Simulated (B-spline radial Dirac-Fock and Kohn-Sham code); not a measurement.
## What relativity does to the binding energies of No⁴⁹⁺

System: No⁴⁹⁺, configuration [Kr] 4d10 4f7.

Both columns are ΔSCF binding energies of the configuration average from a radial atomic solver: non-relativistic Hartree-Fock with a point nucleus, and Dirac-Fock with a finite nucleus and the Coulomb interaction alone, averaged over the two j levels with weights 2j+1.

```csv
shell,Hartree-Fock (eV),Dirac-Fock (eV),shift (eV),shift (%)
1s,127342.2,152531.6,+25189.35,+19.78
2s,24507.4,31636.5,+7129.15,+29.09
2p,23832.3,26343.4,+2511.01,+10.54
3s,8006.1,9918.9,+1912.77,+23.89
3p,7674.3,8437.0,+762.71,+9.94
3d,7065.0,7069.1,+4.06,+0.06
4s,3523.8,4139.3,+615.53,+17.47
4p,3363.2,3619.0,+255.78,+7.61
4d,3068.0,3090.2,+22.23,+0.72
4f,2691.2,2657.8,-33.42,-1.24
```

Relativity binds 1s, 2s, 2p, 3s, 3p, 3d, 4s, 4p, 4d more strongly, among those listed most of all 2s in relative terms, and 4f more weakly, because the contracted s and p shells screen the nucleus better.

Values without a named source are computed, but for edge energies of neutral atoms, which are taken from tables.
